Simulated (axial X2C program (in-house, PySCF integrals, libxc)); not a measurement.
# What spin–orbit coupling does to FlBr⁺

All values were computed with an in-house all-electron X2C program for linear molecules (integrals from PySCF). Spin-free means the one-electron spin-free X2C Hamiltonian; two-component (2c) means X2C with spin–orbit coupling and atomic mean-field two-electron Coulomb and Gaunt terms, so the difference of the two also holds small scalar two-electron terms. Basis: Fl dyall-v2z [12s14p11d7f], Br dyall-v2z [7s8p5d] (cores contracted in-house); Gaussian nuclei, density fitting, unrestricted open shells. Masses: Fl 289 u (mass number), Br 78.918 u.

Spin-free state: M_S = 0, Λ = 0 (closed shell); fragments Fl+ + Br.

```tsv
level	Re (Å)	ωe (cm⁻¹)	De (eV)	μ (D)
PBE0	2.607	237.2	3.421	-4.36
HF	2.627	235.6	1.949	-5.75
MP2	2.595	244.3	3.141	n/a
TPSS	2.633	227.7	3.670	-4.18
B97-3	2.622	233.0	3.390	-4.62
```

Correlated methods: 52 electrons correlated (number of frozen shells: Fl 5 s, 4 p, 3 d, 1 f; Br 3 s, 2 p), 144 virtual spin orbitals or spinors in MP2.

Dipoles are positive if Br is the positive end and refer to the centre of mass.

Two-component determinant lowest at the distance of the search:

Ω = 0 (closed shell); fragments Fl+ + Br.

```csv
level,Re (Å),ωe (cm⁻¹),De (eV),μ (D)
PBE0,2.612,206.7,1.276,-1.62
HF,2.592,218.7,-0.494,-1.56
MP2,2.602,213.1,0.970,n/a
TPSS,2.651,194.8,1.667,-1.82
B97-3,2.631,200.3,1.113,-1.78
```

(1) From the two tables, how do the constants change at the MP2 level (2c against spin-free)?

One determinant describes the state; a PBE0 search over occupations chose it and may have missed a lower one. The closed shell is kept restricted, so the energy runs too high when the bond is stretched far. De is counted from the lowest determinant-based energies of the atoms at the same level, without counterpoise correction. Without a current term, density functionals place determinants with orbital angular momentum somewhat too high.

Results:

(1) At the MP2 level Re rises by 0.007 Å and ωe falls by 31.2 cm⁻¹; De changes by -2.171 eV.

Time and hardware: 10 timed runs behind this (inputs of 2 atoms) took 5 to 21 s of wall time each (median 11 s), on one thread of Arm Neoverse N1. The hosts were shared with other jobs.
